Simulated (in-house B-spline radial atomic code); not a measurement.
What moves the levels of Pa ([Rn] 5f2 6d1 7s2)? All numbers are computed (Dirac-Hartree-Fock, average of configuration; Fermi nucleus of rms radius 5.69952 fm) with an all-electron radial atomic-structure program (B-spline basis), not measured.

Baseline run (computed): total energy -27274.2310 hartree, 1s1/2 at -4167.798 hartree, 6d5/2 at -4.9616 eV with <r> = 3.349 bohr.

Scaling the speed of light c (a factor of 100 is close to the non-relativistic limit):

| c/c0 | ΔE (hartree) | 6d5/2 level (eV) | 6d5/2 <r> (bohr) |
| --- | --- | --- | --- |
| 0.9 | -749.61 | -4.44455 | 3.503 |
| 0.98 | -123.21 | -4.86936 | 3.374 |
| 1.02 | 113.06 | -5.04875 | 3.326 |
| 1.5 | 1397.8 | -6.20243 | 3.077 |
| 100 | 2268.2 | -7.15615 | 2.927 |

Changing the nucleus:

| nucleus | ΔE (eV) |
| --- | --- |
| Gaussian nucleus of rms radius 5.69952 fm | -4.01 |
| uniform spherical nucleus of rms radius 5.69952 fm | 0.853 |
| Gaussian nucleus of rms radius 0.01 fm | -423 |
| Fermi nucleus of rms radius 5.5855 fm | -12.4 |
| Fermi nucleus of rms radius 5.8135 fm | 12.5 |

A larger nucleus binds the electrons less, roughly as the density at the nucleus times the change of the nuclear <r²>. At equal rms radius the shape enters only through higher moments. A radius of 0.01 fm is nearly a point.

Problem. The nuclear charge is raised by 0.1. What does the Hellmann-Feynman theorem predict for the energy, and what is found?

Solution. dE/dZ ≈ -Σ<1/r>, which is -771.176 at the start and -772.655 at the end; their mean times 0.1 is -77.192 hartree, and the two runs differ by -77.178 hartree.

Timing: 12 timed runs behind this took 1.3 to 4.8 s of wall time each (median 1.9 s), on one thread (processor not recorded).
